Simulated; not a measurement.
Reaction (redistribution): `C[SiH](C)[AlH2]` + `OBCBr` → `OB[CH2][AlH2]` + `C[SiH](C)Br`

Program: an electronic-structure code. Geometries: PBE0-D4/def2-TZVP. ΔE: electronic, gas phase. CCSD(T)/CBS adds triple-zeta CCSD(T) − MP2 to the extrapolated MP2 energy (def2 sets, frozen cores). DFT in def2-TZVPP. For Br outer-core shells are correlated without core-valence functions, which leaves a few kJ/mol of doubt a bond. Scalar relativity is left out up to krypton. One conformer a species, not always the lowest.

`C[SiH](C)[AlH2]`:

Cartesian coordinates in Å:
```
C -0.983 1.511 -0.130
Si -0.346 -0.224 0.235
C -0.090 -1.168 -1.376
Al 1.653 -0.228 1.673
H -1.178 2.061 0.794
H -0.255 2.083 -0.711
H -1.913 1.469 -0.703
H -1.413 -0.941 1.010
H -1.020 -1.211 -1.950
H 0.667 -0.685 -1.999
H 0.239 -2.192 -1.185
H 2.711 -1.419 1.623
H 1.926 0.944 2.719
```

`OBCBr`:

Z-matrix (Å, degrees):
```
C
B 1 1.568
Br 1 1.960 2 101.5
H 1 1.088 2 115.6 3 -113.8
H 1 1.088 2 115.4 3 114.6
O 2 1.351 1 117.9 3 -104.6
H 2 1.200 1 121.1 3 74.2
H 6 0.960 2 113.4 1 176.4
```

`OB[CH2][AlH2]`:

Z-matrix (Å, degrees):
```
C
B 1 1.538
Al 1 1.960 2 109.3
H 1 1.096 2 111.3 3 -115.4
H 1 1.094 2 113.3 3 118.7
O 2 1.366 1 119.2 3 -89.5
H 2 1.206 1 122.1 3 87.3
H 3 1.588 1 120.1 2 -67.9
H 3 1.587 1 120.1 2 113.0
H 6 0.959 2 112.9 1 178.5
```

`C[SiH](C)Br`:

Cartesian coordinates in Å:
```
C 0.736 0.006 1.411
Si -0.362 -0.562 0.022
C -0.198 0.497 -1.499
Br -2.487 -0.465 0.721
H 0.516 1.041 1.680
H 1.786 -0.056 1.109
H 0.597 -0.616 2.297
H -0.105 -1.988 -0.301
H -0.432 1.539 -1.272
H 0.825 0.448 -1.882
H -0.875 0.157 -2.285
```

```
      level  ΔE (kJ/mol)
LDA (SPW92)       -187.1
    ωB97X-V       -192.0
     revPBE       -174.3
      BHLYP       -196.4
```

(1) What does CCSD(T)/CBS give? (An estimate is asked.)

(2) What do rigid-rotor, harmonic-oscillator terms from PBE0-D4/def2-TZVP frequencies (298.15 K, 1 bar) make of the CCSD(T)/CBS value? (Estimate.)

Largest T1 diagnostic among the species: 0.012.

Answers

(1) Computed: -195.2 kJ/mol. The listed levels differ from it by 8.1, 3.2, 20.9, -1.2 kJ/mol.

(2) Computed: ΔZPE = -0.9 kJ/mol, ΔH = -196.6 kJ/mol, ΔS = -6 J/(mol·K), ΔG = -194.7 kJ/mol.

At CCSD(T), def2-SVP lies +10.2 kJ/mol from the extrapolated value and def2-TZVPP +7.5 kJ/mol. From BLYP to BHLYP (50 % exact exchange), in def2-TZVPP and without D4, ΔE moves by −16.9 kJ/mol. Leaving LDA and LC-ωPBE aside and taking each functional with its dispersion term where it has one, the values, not all of them listed here, spread over 27.4 kJ/mol, from ωB97M-V to revPBE-D4. LDA lies −9.5 kJ/mol from PBE without D4.

CCSD(T)/CBS has its own doubt, a few kJ/mol and more with outer-core shells, so smaller differences from it don't rank the levels.

Wall-clock times of runs on species here (8 to 13 atoms): revPBE-D4/def2-TZVPP single point (4 runs), 1.6 to 2.9 s each; LC-wPBE/def2-TZVPP single point (4 runs), 2.3 to 3.7 s each; CCSD(T)/def2-SVP single point (4 runs), 3.6 to 5.5 s each; B97M-V/def2-TZVPP single point (4 runs), 6 to 13 s each; PBE0-D4/def2-TZVP relaxation (4 runs), 16 to 91 s each; PBE0-D4/def2-TZVP vibrational analysis (4 runs), 1.7 to 3.6 min each. They ran on 2 to 4 threads of various AMD EPYC, Arm Neoverse and Intel Xeon processors (where recorded). Some hosts were shared, and the program was a development build.
